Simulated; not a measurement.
All-electron atom: Rg in [Rn] 5f12 6d10 7p3 (a chosen configuration; the ground configuration is not known). Method: Dirac Kohn-Sham, PBEsol, spin-unpolarised, spherical densities, point nucleus; open shells fill j = l - 1/2 first; computed with a radial shooting solver on a logarithmic mesh with Libxc functionals.

Radial electron density D(r) = 4 pi r^2 rho(r):

r (bohr)  D(r) (e/bohr)
0.002325          146.9
0.003227          176.3
0.00448           196.5
0.006219          200.1
0.008633          186.2
0.01198           168.8
0.0165            172.8
0.02291           204.6
0.0318            224.6
0.04415           199.3
0.06129           190.4
0.08508           226.6
0.1181            193.4
0.1639            158.2
0.2276            175.4
0.3159            103.7
0.4386            71.94
0.6088            62.25
0.8452            34.17
1.173             20.05
1.629             10.26
2.261             4.113
3.139             1.486
4.357            0.4865
6.048            0.1160
8.396           0.01651
11.66          0.001075

D(r) has 5 maxima, at r = 0.00560, 0.0310, 0.0900, 0.213, 0.479 bohr, and minima at 0.0135, 0.0548, 0.155, 0.425 bohr, inside which lie 2.23, 10.56, 30.18, 63.82 electrons.

The calculation behind this took 0.27 s on one thread (processor not recorded).
